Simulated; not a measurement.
Species: Zn. Configuration: [Ar] 3d10 4s2 (the NIST ground configuration). Calculated with a radial shooting solver on a logarithmic mesh with Libxc functionals: Dirac Kohn-Sham, PBE, spin-unpolarised, spherical densities, point nucleus; speed of light set to 685.18 atomic units (5 times the physical value, a model run).

Normalised radial functions P(r) = r R(r) (large component), r in bohr:

r,3s1/2,4p3/2
0.004606,0.1530,0.0008
0.006143,0.1944,0.0014
0.00826,0.2443,0.0025
0.01102,0.2978,0.0043
0.01469,0.3510,0.0072
0.01975,0.3948,0.0120
0.02635,0.4101,0.0194
0.03514,0.3753,0.0302
0.04725,0.2600,0.0455
0.06301,0.0527,0.0637
0.08405,-0.2358,0.0818
0.113,-0.5439,0.0926
0.1507,-0.7150,0.0841
0.201,-0.5948,0.0458
0.2703,-0.0912,-0.0255
0.3605,0.6206,-0.1053
0.4808,1.1988,-0.1553
0.6464,1.3257,-0.1345
0.8621,1.0040,-0.0350
1.15,0.5389,0.1153
1.534,0.1995,0.2745
2.062,0.0455,0.4076
2.75,0.0062,0.4774
3.668,0.0004,0.4706
4.931,0.0000,0.3925
6.577,0.0000,0.2733
8.772,0.0000,0.1495
11.79,0.0000,0.0605
15.73,0.0000,0.0184

3s1/2: eigenvalue -125.19 eV, 2 radial nodes at r = 0.0668, 0.281 bohr, <r> = 0.691 bohr, 90 % of the charge inside 1.04 bohr. 4p3/2 (empty): eigenvalue -1.157 eV, 2 radial nodes at r = 0.246, 0.928 bohr, <r> = 4.33 bohr, 90 % of the charge inside 7.10 bohr.

The run behind this took 0.1 s of wall time on one thread (processor not recorded).
